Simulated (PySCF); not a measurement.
**Electron correlation in Cm⁷⁸⁺ (curium, charge +78)**

Starting occupation: [Ar]. Computed with PySCF 2.14 in an uncontracted even-tempered set (17 s from 11 bohr⁻², ratio 2.6; 15 p from 14 bohr⁻², ratio 2.6; 5 d from 15 bohr⁻², ratio 2.8; 3 f from 220 bohr⁻², ratio 2.8), with X2C-1e with screened-nucleus spin-orbit coupling, Gaussian nucleus. Frozen: [Ne]; 8 electrons correlated; the 60 highest virtual spinors left out.

MP2 pair energies summed by pair of shells (mhartree):

```json
{"pair": "3p3/2-3p3/2", "energy": "-211.84", "share (%)": "45.8"}
{"pair": "3p1/2-3p3/2", "energy": "-153.11", "share (%)": "33.1"}
{"pair": "3p1/2-3p1/2", "energy": "-37.78", "share (%)": "8.2"}
{"pair": "3p3/2-3s1/2", "energy": "-27.82", "share (%)": "6.0"}
{"pair": "3p1/2-3s1/2", "energy": "-16.92", "share (%)": "3.7"}
{"pair": "3s1/2-3s1/2", "energy": "-15.01", "share (%)": "3.2"}
```

Total MP2 correlation energy: -462.48 mhartree.

The virtual space was cut to 54 spinors, which keep -445.91 of the -462.48 mhartree of MP2 correlation.

| level | correlation energy (mhartree) |
| --- | --- |
| CCSD | -477.61 |
| (T) | -0.77 |
| CCSD(T) | -478.38 |

Diagnostics: T1 = 8.5e-05, largest double amplitude 0.026.

Q: Is a single reference adequate?

A: Yes: T1 lies below 0.03 and no double amplitude reaches 0.07.

The coupled-cluster values are those of the cut space; adding the MP2 remainder, -16.57 mhartree, estimates the full space.

At this charge the one-electron X2C treatment keeps the bare 1/r₁₂, with no two-electron picture change or Breit term. The effect here is smaller than on the frozen 1s shell.
